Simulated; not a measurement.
Species: sum formula CaOFH, charge 0, multiplicity 1. SMILES: [OH][Ca][F]

Atoms: Ca1, F2, O3, H4. Bonds: Ca1-F2, Ca1-O3, O3-H4.

Optimised bond lengths (Å) and angles (degrees) at several levels: HF/def2-TZVP with the program; SVWN5/def2-TZVP with the program; PBE/def2-TZVP with the program; B3LYP-D3(BJ)/def2-TZVP with the program; PBE0/def2-TZVP with the program; wB97X-V/def2-TZVP with the program; MP2/def2-TZVP with the program. The MP2 run uses a large frozen core (11 orbitals), which leaves the Ca 3s and 3p shells uncorrelated; this tends to lengthen the bonds to Ca and to favour a linear shape.

```csv
coordinate,HF/def2-TZVP,SVWN5/def2-TZVP,PBE/def2-TZVP,B3LYP-D3(BJ)/def2-TZVP,PBE0/def2-TZVP,wB97X-V/def2-TZVP,MP2/def2-TZVP
Ca1-F2,2.041,1.977,2.015,2.022,2.011,?,2.060
Ca1-O3,2.048,1.985,2.019,2.025,2.015,?,2.065
O3-H4,0.934,0.965,0.964,0.955,0.952,?,0.956
F2-Ca1-O3,180.0,143.2,149.8,156.6,156.8,?,179.9
Ca1-O3-H4,180.0,170.0,170.8,173.8,173.7,?,179.9
```

Problem. Some entries are withheld; supply them.

Solution. 
- Ca1-F2, wB97X-V/def2-TZVP: 2.025
- Ca1-O3, wB97X-V/def2-TZVP: 2.029
- O3-H4, wB97X-V/def2-TZVP: 0.954
- F2-Ca1-O3, wB97X-V/def2-TZVP: 165.1
- Ca1-O3-H4, wB97X-V/def2-TZVP: 176.3
